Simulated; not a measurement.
Reactions of `S[Si]S`.

Program: an electronic-structure code. Geometries: PBE0-D4/def2-TZVP. ΔE: electronic, gas phase. CCSD(T)/CBS adds triple-zeta CCSD(T) − MP2 to the extrapolated MP2 energy (def2 sets, frozen cores). Small cases extrapolate CCSD(T) itself. Functionals use def2-TZVPP. def2 core potentials past Kr. For Br, Ga, Sn, Zr outer-core shells are correlated without core-valence functions, which leaves a few kJ/mol of doubt a bond. Scalar relativity is left out up to krypton. One conformer a species, not always the lowest.

```csv
reaction,CCSD(T)/CBS(def2) (kJ/mol)
`S[Si]S` + `C[SiH2][GaH2]` → `C[Si]S` + `S[SiH2][GaH2]`,39
`S[Si]S` + CH₃SH → `CS[Si]S` + H₂S,-5
`S[Si]S` + `[F][Sn]([F])([F])[SH]` → `F[Si]S` + `[F][Sn]([F])([SH])[SH]`,?
`S[Si]S` + `O[SiH3]` → `[SiH3]O[Si]S` + H₂S,?
`S[Si]S` + `S=C[SiH2]Br` → `S[Si]Br` + `S=C[SiH2]S`,?
`S[Si]S` + H₂ → `[SiH]S` + H₂S,80
`S[Si]S` + `[SiH]N([SiH3])[SiH3]` → `[SiH3]N([SiH3])[Si]S` + `[SiH]S`,1
`S[Si]S` + `[OH][Zr]([OH])([F])[SH]` → `F[Si]S` + `[OH][Zr]([OH])([SH])[SH]`,20
`S[Si]S` + NH₃ → `N[Si]S` + H₂S,-3
`S[Si]S` + `[NH2][Ga]([NH2])[F]` → `N[Si]S` + `[NH2][Ga]([F])[SH]`,-56
```

Problem. Fill in the missing values. (Best estimate.)

Solution. The program gave: `S[Si]S` + `[F][Sn]([F])([F])[SH]` → `F[Si]S` + `[F][Sn]([F])([SH])[SH]`: -77.0 kJ/mol; `S[Si]S` + `O[SiH3]` → `[SiH3]O[Si]S` + H₂S: -36.8 kJ/mol; `S[Si]S` + `S=C[SiH2]Br` → `S[Si]Br` + `S=C[SiH2]S`: +3.8 kJ/mol.

Largest T1 diagnostic: 0.017, for `[OH][Zr]([OH])([SH])[SH]`.

Extrapolated directly: `S[Si]S` + CH₃SH → `CS[Si]S` + H₂S; `S[Si]S` + H₂ → `[SiH]S` + H₂S; `S[Si]S` + NH₃ → `N[Si]S` + H₂S.

Wall-clock times of runs on species here (2 to 12 atoms): PBE0-D4/def2-TZVPP single point (25 runs), 0.05 to 8.5 s each on 2 to 4 threads; PBE0-D4/def2-TZVP vibrational analysis (22 runs), 0.15 s to 7.4 min each on 2 to 4 threads, plus one NVIDIA H100 GPU for one of the runs. They ran on various AMD EPYC, Arm Neoverse and Intel Xeon processors (where recorded). Some hosts and some GPUs were shared, and the program was a development build.
